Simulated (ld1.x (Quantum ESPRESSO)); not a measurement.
**lawrencium (Lr): excitation energies, all-electron against TM**

Lr, norm-conserving Troullier–Martins (Kleinman–Bylander form), made with ld1.x (Quantum ESPRESSO) 7.5 (PBE, fully relativistic). Core [Xe] 4f14 5d10, reference 5f14 6s2 6p6 6d0 7s2 7p1. Waves: 6s (bound): rc 1.40 bohr; 6p (bound): rc 2.40 bohr; 6d (bound, empty): rc 2.50 bohr; 5f (bound): rc 1.20 bohr. Local part: all-electron potential smoothed inside 1.65 bohr (lloc = -1). Core correction: none.

Open shells are filled in proportion to 2j + 1 (rel_dist='average').

Occupied shells without a wave of their own: 7p, 7s. They enter only through the test configuration that unscreens the potential.

Energies are relative to the spin-unpolarised reference configuration 5f14 6s2 6p6 6d0 7s2 7p1; without spin polarisation the order of configurations can differ from experiment.

```
   valence configuration  charge  ΔE all-electron (eV)  error AE − PS (meV)
5f14 6s2 6p6 6d0 7s1 7p0      +2                18.826                 -285
5f14 6s2 6p6 6d0 7s0 7p0      +3                40.711                 -479
5f14 6s2 6p5 6d0 7s2 7p1      +1                39.827                  +27
5f14 6s2 6p6 6d0 7s0 7p3       0                 9.674                 +149
5f13 6s2 6p6 6d1 7s2 7p0      +1                17.246                 -167
5f14 6s2 6p6 6d0 7s1 7p1      +1                 9.459                  -57
```

Problem. What are ΔE and the potential's error for 5f14 6s2 6p6 6d0 7s2 7p0?

Solution. ΔE = 4.007 eV all-electron; the error (AE − PS) is -136 meV.

The 7p, 7s levels have no wave, so the channel is fitted at the deeper level alone: the likely source of the large errors.

A Bessel basis up to 400 Ry misses an occupied level by 0.08 Ry, so cutoffs and ghosts were not judged.

The calculation behind this took 2.8 s of wall time on one thread (processor not recorded).
